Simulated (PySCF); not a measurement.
# Unknown compound

Molecular formula: C7H13P. Simulated spectra:

¹H NMR (400 MHz, computed): δ 2.18 (m, 1H), 1.79 (m, 2H), 1.61 (m, 2H), 1.55 (m, 2H), 1.47 (m, 2H), 0.78 (m, 2H), 0.15 (m, 2H).

¹³C{¹H} NMR (computed): δ 39.8 (CH2), 37.0 (CH), 29.0 (CH2, 2C), 23.6 (CH2, 2C), -3.9 (CH2).

- shielding tensors at PBE0/pcSseg-1 (GIAO)
- geometry from GFN2-xTB
- run in PySCF
- in vacuum, relativity neglected, averaged over atoms made equivalent by symmetry, fast rotation or ring inversion, single conformer

Referencing at the same level of theory: ¹H (σ = 31.72 ppm), ¹³C (σ = 186.93 ppm) against TMS.

**Question.** What is the structure?

**Answer.** 
5 carbon signals for 7 carbons: some carbons are equivalent by symmetry or fast rotation. Carbon types of the structure: 1 × CH, 6 × CH2, which accounts for all hydrogens. δC 37.0: sp3 CH in a ring; aliphatic region, no heteroatom directly attached. δC 29.0: sp3 CH2 in a ring; aliphatic region, no heteroatom directly attached. δC -3.9: carbon double-bonded to a heavier main-group atom. δH 2.18: hydrogen on an sp3 CH in a ring. δH 1.79, 1.47, 0.78: hydrogen on an sp3 CH2 bonded to P. δH 1.61, 1.55: hydrogen on an sp3 CH2 in a ring. δH 0.15: hydrogen on a carbon double-bonded to a heavier main-group atom.

Structure: SMILES C=[P@]12CC[C@H](CC1)C2.

The data come from this structure; uniqueness wasn't tested.

Splittings by ³¹P in the carbon and heteronuclear signals aren't shown, as no couplings were computed. Shifts are as computed. Against solution values, carbons near 30 ppm lie about +3 ppm off and those near 130 ppm about +5 ppm. Of 1211 compounds with measured shifts, 218 miss one by over three times the rms of a fit or turn the order of signals round; such compounds aren't used in these exercises. Multiplicities follow the n + 1 count of equivalent neighbours, as no J values were calculated; m marks all less simple cases, F and P coupling included.

Cost: the PBE0/pcSseg-1 NMR shielding run behind this (21 atoms in its input) took 79 s (wall time) on one thread of Arm Neoverse N1, with a peak memory of 0.86 GiB. The host was shared, so the time is rough.
